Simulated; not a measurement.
Reactions of C$_{2}$H$_{9}$PSi, SMILES `C[SiH](C)P`.

Computed with an electronic-structure code on PBE0-D4/def2-TZVP structures; ΔE is electronic, products minus reactants. CBS: MP2 limit from def2 TZ/QZ plus the TZ coupled-cluster correction, frozen cores. This one scheme is used for every species. Triplets are unrestricted, without spin–orbit coupling. For Ge outer-core shells are correlated without core-valence functions, which leaves a few kJ/mol of doubt a bond. Scalar relativity is left out up to krypton. Each species was taken in one conformer, which may not be the lowest.

```json
{"reaction": "`C[SiH](C)P` + `C[Si](C)(Cl)C#N` → `C[SiH](C)C#N` + `C[Si](C)(P)Cl`", "CCSD(T)/CBS(def2) (kJ/mol)": "-8"}
{"reaction": "`C[SiH](C)P` + `[NH2][AlH2]` → `C[SiH](C)[NH][AlH2]` + PH₃", "CCSD(T)/CBS(def2) (kJ/mol)": "?"}
{"reaction": "`C[SiH](C)P` + `N[Si](N)(F)F` → `CN[Si](N)(F)F` + `C[SiH2]P`", "CCSD(T)/CBS(def2) (kJ/mol)": "86"}
{"reaction": "`C[SiH](C)P` + H–F → `C[SiH](F)P` + CH₄", "CCSD(T)/CBS(def2) (kJ/mol)": "-139"}
{"reaction": "`C[SiH](C)P` + `Cl[SiH2][NH][GeH3]` → `C[SiH](C)[N]([GeH3])[SiH2]Cl` + PH₃", "CCSD(T)/CBS(def2) (kJ/mol)": "-50"}
{"reaction": "`C[SiH](C)P` + CH₃OH → `CO[SiH](C)C` + PH₃", "CCSD(T)/CBS(def2) (kJ/mol)": "?"}
{"reaction": "`C[SiH](C)P` + `OB(F)F` → `FB(F)OP` + `C[SiH2]C`", "CCSD(T)/CBS(def2) (kJ/mol)": "54"}
{"reaction": "`C[SiH](C)P` → `[CH2]` (triplet) + `C[SiH2]P`", "CCSD(T)/CBS(def2) (kJ/mol)": "480"}
{"reaction": "`C[SiH](C)P` + `N[SiH3]` → `[SiH3]NP` + `C[SiH2]C`", "CCSD(T)/CBS(def2) (kJ/mol)": "40"}
{"reaction": "`C[SiH](C)P` + `C[NH][GeH]([OH])[Cl]` → `C[NH][GeH]([Cl])[O]C` + `C[SiH2]P`", "CCSD(T)/CBS(def2) (kJ/mol)": "?"}
```

**Question.** Fill in the missing values. (Best estimate.)

**Answer.** The program gave: `C[SiH](C)P` + `[NH2][AlH2]` → `C[SiH](C)[NH][AlH2]` + PH₃: -38.2 kJ/mol; `C[SiH](C)P` + CH₃OH → `CO[SiH](C)C` + PH₃: -77.5 kJ/mol; `C[SiH](C)P` + `C[NH][GeH]([OH])[Cl]` → `C[NH][GeH]([Cl])[O]C` + `C[SiH2]P`: +101.6 kJ/mol.

Largest T1 diagnostic: 0.013, for `FB(F)OP`.

Wall times of runs on species here (2 to 19 atoms): PBE0-D4/def2-TZVP relaxation (25 runs), 0.76 s to 2.1 min each on 2 to 4 threads, plus one NVIDIA H100 GPU for 3 of the runs; PBE0-D4/def2-TZVP vibrational analysis (20 runs), 1.2 s to 6.4 min each on 2 to 4 threads. They ran on various AMD EPYC, Arm Neoverse and Intel Xeon processors (where recorded). Some hosts and some GPUs were shared, and the program was a development build.
